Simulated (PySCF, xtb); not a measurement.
B(H)2(F)(AsH3) (AsBFH₅), SMILES BF.[AsH3] (of its parts, which are bonded in the computed structure), neutral, multiplicity 1.

Harmonic wavenumbers (cm⁻¹) from GFN2-xTB run with xtb 6.7.1 at its own minimum, in rising order: 95, 99, 153, 165, 245, 523, 860, 930, 978, 1013, 1029, 1081, 1225, 1884, 2007, 2018, 2576, 2615.

Task: What does B3LYP-D3(BJ)/def2-SVP in PySCF 2.14.0 give at its own minimum? (The exact figures need the calculation; the answer reports its results.)

Result: 54, 76, 106, 116, 288, 632, 900, 1010, 1011, 1023, 1068, 1136, 1308, 2207, 2228, 2234, 2535, 2626. Paired by order, the mean absolute difference is 81 cm⁻¹ and the zero-point energies are 27.9 and 29.4 kcal/mol.
